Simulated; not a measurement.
Spin polarisation of the 5f9 shell in neutral berkelium. Start: [Rn] 5f(up 4.5, down 4.5) 7s2; electrons of 5f are moved from spin down to spin up, other shells keep equal spins. Method: scalar-relativistic Kohn-Sham, r2SCAN, spin-polarised, spherical densities, finite nucleus; meta-GGA in the generalised Kohn-Sham scheme; Fermi nuclear charge, rms radius of each element as measured or else 0.836 A^(1/3) + 0.57 fm; computed with a radial shooting solver on a logarithmic mesh with Libxc functionals.

[
 {"moment (Bohr magnetons)": "0", "E - E(0) (eV)": "0.000", "e(5f up) (eV)": "-3.581", "e(5f down) (eV)": "-3.581", "7s down minus up (eV)": "0.000", "6p down minus up (eV)": "0.000"},
 {"moment (Bohr magnetons)": "1", "E - E(0) (eV)": "-0.184", "e(5f up) (eV)": "-3.937", "e(5f down) (eV)": "-3.200", "7s down minus up (eV)": "0.051", "6p down minus up (eV)": "0.415"},
 {"moment (Bohr magnetons)": "2", "E - E(0) (eV)": "-0.738", "e(5f up) (eV)": "-4.269", "e(5f down) (eV)": "-2.794", "7s down minus up (eV)": "0.102", "6p down minus up (eV)": "0.832"},
 {"moment (Bohr magnetons)": "3", "E - E(0) (eV)": "-1.661", "e(5f up) (eV)": "-4.577", "e(5f down) (eV)": "-2.362", "7s down minus up (eV)": "0.155", "6p down minus up (eV)": "1.250"},
 {"moment (Bohr magnetons)": "4", "E - E(0) (eV)": "-2.955", "e(5f up) (eV)": "-4.859", "e(5f down) (eV)": "-1.902", "7s down minus up (eV)": "0.209", "6p down minus up (eV)": "1.673"},
 {"moment (Bohr magnetons)": "5", "E - E(0) (eV)": "-4.619", "e(5f up) (eV)": "-5.112", "e(5f down) (eV)": "-1.413", "7s down minus up (eV)": "0.267", "6p down minus up (eV)": "2.100"}
]

At moment 5 the spin-polarisation energy is -4.619 eV and the 5f exchange splitting 3.700 eV, that is 0.740 eV per Bohr magneton; E = -I m^2/4 would give I = 0.739 eV.

Cost: 6 timed runs behind this took 0.31 to 0.35 s of wall time each (median 0.34 s), on one thread (processor not recorded).
